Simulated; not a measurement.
The numbers below are computed, except where a source is named.
Bk4+, configuration [Hg] 5f7 6p5 7s1 (not the ground configuration). Level of theory: scalar-relativistic Kohn-Sham, LDA (Slater exchange, VWN5 correlation), spin-polarised, spherical densities, finite nucleus; open shells are filled with parallel spins first (spin-orbit coupling, left out, can overturn this in heavy ions); Fermi nuclear charge, rms radius 5.82 fm (estimated from 0.836 A^(1/3) + 0.57 fm) (a radial shooting solver on a logarithmic mesh with Libxc functionals).

Radial electron density D(r) = 4 pi r^2 rho(r):

r (bohr),D(r) (e/bohr),spin D(r)
0.0007057,18.81,0.000916
0.0009564,27.64,0.00133
0.001307,40.21,0.00190
0.001771,56.45,0.00262
0.002419,77.21,0.00348
0.003305,100.7,0.00438
0.004479,122.8,0.00518
0.006119,138.7,0.00588
0.008293,142.2,0.00698
0.01133,133.4,0.0102
0.01548,124.4,0.0183
0.02098,135.6,0.0310
0.02866,171.0,0.0387
0.03884,193.8,0.0236
0.05306,172.4,0.00385
0.07249,154.3,0.0912
0.09824,182.7,0.403
0.1342,169.9,1.03
0.1819,120.5,1.90
0.2485,136.3,1.92
0.3395,110.9,0.325
0.4601,55.52,0.777
0.6286,45.99,4.77
0.8519,32.19,7.72
1.164,17.41,6.75
1.59,8.538,3.29
2.155,2.810,1.25
2.944,0.7401,0.572
3.99,0.1435,0.138
5.45,0.007751,0.00772

D(r) has 4 maxima, at r = 0.00772, 0.0392, 0.110, 0.269 bohr, and minima at 0.0159, 0.0691, 0.192 bohr, inside which lie 1.82, 10.76, 30.15 electrons.

Time and hardware: the calculation behind this needed 0.3 s of wall time on one thread (processor not recorded).
